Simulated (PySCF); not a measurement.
A species of formula C7H8NP has this rotational fingerprint, computed with CAM-B3LYP/def2-SVPD in PySCF (dipole) on a GFN2-xTB geometry, gas phase:

- Rotational constants: A = 2353, B = 1183, C = 791.3 MHz
- Dipole components: |μa| = 0.93 D, |μb| = 1.93 D, |μc| = 0.00 D
- Inertial defect: -3.14 u·Å²
- κ: -0.50

**Question.** Which structure is it? (One computed conformer of each.)
A. `[CH:1]#[C:2][CH2:3][n:4]1[cH:5][p:6][c:7]([CH3:8])[cH:9]1` with C2–C3–N4–C5 -87°
B. `[CH2:1]=[CH:2][c:3]1[n:4][cH:5][p:6][cH:7][c:8]1[CH3:9]` with C1–C2–C3–N4 0°
C. `[CH2:1]=[CH:2][PH:3][c:4]1[cH:5][cH:6][cH:7][n:8][cH:9]1` with C1–C2–P3–C4 118°, C2–P3–C4–C5 77°

**Answer.** B. It is C=Cc1ncpcc1C, an asymmetric top, point group Cs. The candidates at the same level (rigid rotor, commonest isotopes):

| SMILES | A (MHz) | B (MHz) | C (MHz) | μa (D) | μb (D) | μc (D) | Δ (u·Å²) | point group | rotor |
| --- | --- | --- | --- | --- | --- | --- | --- | --- | --- |
| C#CCn1cpc(C)c1 | 2824 | 861.0 | 759.1 | 2.59 | 1.37 | 1.20 | -100.18 | C1 | near-prolate asymmetric top |
| C=CPc1cccnc1 | 3080 | 827.9 | 796.8 | 0.74 | 1.55 | 0.77 | -140.28 | C1 | near-prolate asymmetric top |
| C=Cc1ncpcc1C | 2353 | 1183 | 791.3 | 0.93 | 1.93 | 0.00 | -3.14 | Cs | asymmetric top |

`C#CCn1cpc(C)c1` has B 27 % too low; `C=CPc1cccnc1` has A 31 % too high. In the right answer the mirror of this Cs structure is the ab plane, so μc vanishes by symmetry. No structure here is proved a minimum.

Timing: 3 timed runs behind this (TDDFT CAM-B3LYP/def2-SVPD; inputs of 17 atoms) needed 48 s to 3.6 min of wall time each, on one thread of AMD EPYC 7R43 or Intel Xeon 6975P-C (where recorded). Some hosts were shared with other jobs.
